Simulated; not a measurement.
Reaction (formal exchange of groups at a C–F bond): `C[SiH2]C(F)S` + CH₄ → `C[SiH2]C(C)S` + H–F

Computed with an electronic-structure code on PBE0-D4/def2-TZVP structures; ΔE is electronic, products minus reactants. CCSD(T)/CBS adds triple-zeta CCSD(T) − MP2 to the extrapolated MP2 energy (def2 sets, frozen cores). This one scheme is used for every species. DFT in def2-TZVPP. B3LYP here is the variant with VWN-RPA as its local correlation; programs differ in this. One conformer a species, not always the lowest.

CCSD(T)/CBS gives -0.51 eV.

Q: Another level gave -0.30 eV. Which?
A. PBE0-D4/def2-TZVPP
B. B3LYP-D4/def2-TZVPP
C. PBE0/def2-TZVPP
D. CCSD/def2-TZVPP

A: B. B3LYP-D4 -0.30, PBE0 -0.35, PBE0-D4 -0.41, CCSD/def2-TZVPP -0.47 eV.

Largest T1 diagnostic among the species: 0.012.

The D4 term adds −0.11 eV with B3LYP and −0.06 eV with PBE0; it sums over pairs of atoms, weighted by their polarisabilities, and B3LYP, whose exchange is more repulsive, gets the larger term. From PBE to PBE0 (25 % exact exchange), in def2-TZVPP and without D4, ΔE moves by −0.11 eV.

CCSD(T)/CBS has its own doubt, a few kJ/mol and more with outer-core shells, so smaller differences from it don't rank the levels.

Wall times of runs on species here: PBE0-D4/def2-TZVP relaxation (4 runs), 0.76 to 15 s each. They ran on 2 to 4 threads of AMD EPYC 7R13 or Intel Xeon Platinum 8559C (where recorded), plus one NVIDIA H100 GPU for one of the runs. Some shared hosts and GPUs; development build.
